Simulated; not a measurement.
Reaction (ligand exchange at the Si–N bond): `C[Si](C)(N)Cl` + H₂S → `C[Si](C)(S)Cl` + NH₃

Gas-phase electronic energies from the program, PBE0-D4/def2-TZVP geometries. CCSD(T)/CBS adds triple-zeta CCSD(T) − MP2 to the extrapolated MP2 energy (def2 sets, frozen cores). This one scheme is used for every species. DFT in def2-TZVPP. HSE06 is defined as in plane-wave codes. One conformer a species, not always the lowest.

```tsv
level	ΔE (eV)
CAM-B3LYP-D4	0.07
HSE06	-0.05
```

Problem. What does CCSD(T)/CBS give? (Best estimate.)

Solution. The calculation gave: -0.02 eV. The listed levels differ from it by 0.09, -0.03 eV.

Largest T1 diagnostic among the species: 0.010.

At CCSD(T), def2-SVP lies +0.06 eV from the extrapolated value and def2-TZVPP +0.03 eV. Leaving LDA and LC-ωPBE aside and taking each functional with its dispersion term where it has one, the values, not all of them listed here, spread over 0.16 eV, from revPBE-D4 to CAM-B3LYP-D4. LDA lies +0.06 eV from PBE without D4.

CCSD(T)/CBS has its own doubt, a few kJ/mol and more with outer-core shells, so smaller differences from it don't rank the levels.

Wall-clock times of runs on species here (3 to 13 atoms): revPBE-D4/def2-TZVPP single point (4 runs), 0.15 to 2.9 s each; PBE0-D4/def2-TZVP vibrational analysis (4 runs), 2.9 s to 4.1 min each. They ran on 2 to 4 threads of various AMD EPYC and Arm Neoverse processors (where recorded). Some hosts were shared, so the times are rough. The program was a development build.
